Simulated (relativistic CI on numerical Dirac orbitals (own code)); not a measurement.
Sg⁸⁴⁺: sensitivity of the levels to the model

Base calculation: Dirac-Coulomb-Breit CI, KLI orbitals optimised for each configuration, model QED, unscaled Slater integrals.

CI space (outside the closed core [Ne]): 3s2 3p6 3d4, 3s2 3p5 3d5, 3s2 3p4 3d6, 3s 3p6 3d5, 3p6 3d6, 3s 3p5 3d6, 3s2 3p6 3d3 4s, 3s2 3p6 3d3 4p, 3s2 3p6 3d3 4d, 3s2 3p5 3d4 4s, 3s2 3p6 3d3 4f, 3s2 3p6 3d2 4s2, 3s2 3p6 3d2 4s 4p, 3s2 3p6 3d2 4s 4d, 3s2 3p6 3d3 5s, 3s2 3p6 3d2 4p2. Levels of other configurations are missing.

Variants: (1) configuration mixing switched off. Shifts of the energy above 3s2 3p6 3d4 3P_0, in eV, for the lowest level and the first level of each name with at least 55 % of one term (blank where a level changes its place among those of its configuration and J or its character, or is not in the variant):

| Level | Base | Δ(1) |
| --- | --- | --- |
| 3s2 3p6 3d4 3P_0 | 0.00 | 0.00 |
| 3s2 3p6 3d4 5D_2 | 766.23 | -1.98 |
| 3s2 3p6 3d4 5D_0 | 768.39 | -1.42 |
| 3s2 3p6 3d4 3H_5 | 776.72 | -2.59 |
| 3s2 3p6 3d4 1I_6 | 779.17 | -2.91 |
| 3s2 3p6 3d4 3F_4 | 826.15 | -1.11 |
| 3s2 3p6 3d4 1S_0 | 881.69 | +1.13 |
| 3s2 3p6 3d4 3H_6 | 1170.49 | -3.16 |
| 3s2 3p6 3d4 3G_5 | 1171.76 | -2.66 |
| 3s2 3p6 3d4 3P_1 | 1217.29 | -0.76 |
| 3s2 3p5 3d5 3P°_0 | 1325.75 | -4.33 |

At this charge energies of transitions that change n are usually good to better than 1 %, and those within a shell (Δn = 0) to a few per cent.

Ionisation energy from the two ground configurations alone: base 12321.7 eV. The NIST ASD value (theoretical) is 12320 eV.

LS names give the leading component of a level, which can be under half, so a name can repeat, a term be missing and a line seem to break the LS rules.

Cost: of two timed runs behind this, the shorter took 0.94 s of wall time and the longer 0.96 s, on one thread (processor not recorded).
